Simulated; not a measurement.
Reactions of C3H5FSi (`FC1([SiH3])C=C1`).

Calculated with an electronic-structure code (gas phase, PBE0-D4/def2-TZVP geometries, no zero-point term in ΔE). CBS: MP2 limit from def2 TZ/QZ plus the TZ coupled-cluster correction, frozen cores. This one scheme is used for every species, atoms too. Functionals use def2-TZVPP. B3LYP here is the variant with VWN-RPA as its local correlation; programs differ in this. Open shells (•) are unrestricted, without spin–orbit coupling. Spin–orbit coupling would lower the free atoms: a little for C, F, Si. Bonds to Ge are less sure, by a few kJ/mol each and by 10 to 20 or more in all where they break to atoms, as the def2 sets lack core-valence functions. Scalar relativity is left out up to krypton. One conformer a species, not always the lowest.

```json
{"reaction": "`FC1([SiH3])C=C1` + H₂ → `[SiH3]C1C=C1` + H–F", "ωB97X-V (eV)": "-0.58", "ωB97M-V (eV)": "-0.62", "B3LYP-D4 (eV)": "-0.59"}
{"reaction": "`FC1([SiH3])C=C1` + HCl → `[SiH3]C1(Cl)C=C1` + H–F", "ωB97X-V (eV)": "-0.05", "ωB97M-V (eV)": "-0.09", "B3LYP-D4 (eV)": "-0.12"}
{"reaction": "`FC1([SiH3])C=C1` + `F[C]1=C[CH2][AlH]1` → `F[C]1=C([SiH3])[CH2][AlH]1` + `FC1C=C1`", "ωB97X-V (eV)": "-0.20", "ωB97M-V (eV)": "-0.20", "B3LYP-D4 (eV)": "-0.22"}
{"reaction": "`FC1([SiH3])C=C1` + CH₄ → `CC1(F)C=C1` + SiH₄", "ωB97X-V (eV)": "0.18", "ωB97M-V (eV)": "0.20", "B3LYP-D4 (eV)": "0.23"}
{"reaction": "`FC1([SiH3])C=C1` + `[OH][GeH2][OH]` → `[OH][GeH2][O][SiH3]` + `FC1C=C1`", "ωB97X-V (eV)": "-1.19", "ωB97M-V (eV)": "-1.18", "B3LYP-D4 (eV)": "-1.20"}
{"reaction": "`FC1([SiH3])C=C1` + `C[O][AlH][SH]` → `C[O][AlH][S][SiH3]` + `FC1C=C1`", "ωB97X-V (eV)": "-0.73", "ωB97M-V (eV)": "-0.73", "B3LYP-D4 (eV)": "-0.72"}
{"reaction": "`FC1([SiH3])C=C1` + `[SiH3]C#CS` → `[SiH3]C#CS[SiH3]` + `FC1C=C1`", "ωB97X-V (eV)": "-0.72", "ωB97M-V (eV)": "-0.72", "B3LYP-D4 (eV)": "-0.73"}
{"reaction": "`FC1([SiH3])C=C1` → 3 C• + F• + 5 H• + Si•", "ωB97X-V (eV)": "39.44", "ωB97M-V (eV)": "39.39", "B3LYP-D4 (eV)": "39.20"}
{"reaction": "`FC1([SiH3])C=C1` + `OCO` → `OCO[SiH3]` + `FC1C=C1`", "ωB97X-V (eV)": "-0.88", "ωB97M-V (eV)": "-0.88", "B3LYP-D4 (eV)": "-0.89"}
{"reaction": "`FC1([SiH3])C=C1` → `FC1C=C1` + `[SiH2]`", "ωB97X-V (eV)": "2.43", "ωB97M-V (eV)": "2.29", "B3LYP-D4 (eV)": "2.29"}
```

(1) Give the CCSD(T)/CBS values in the same order. (Best estimate.)

Largest T1 diagnostic: 0.014, for `[SiH2]`.

## Answers

(1) Computed: -0.76, -0.22, -0.21, 0.21, -1.19, -0.74, -0.74, 39.17, -0.88, 2.34 eV.

Wall times of runs on species here (2 to 12 atoms): PBE0-D4/def2-TZVPP single point (21 runs), 0.05 to 4.3 s each; B3LYP-D4/def2-TZVPP single point (21 runs), 0.1 to 7 s each; wB97X-V/def2-TZVPP single point (21 runs), 0.15 to 12 s each; wB97M-V/def2-TZVPP single point (21 runs), 0.15 to 17 s each; CCSD(T)/def2-TZVPP single point (21 runs), 0.1 s to 4.5 min each; PBE0-D4/def2-TZVP vibrational analysis (14 runs), 0.15 s to 3.4 min each. They ran on 2 to 4 threads of various AMD EPYC and Arm Neoverse processors (where recorded). Some hosts were shared, and the program was a development build.
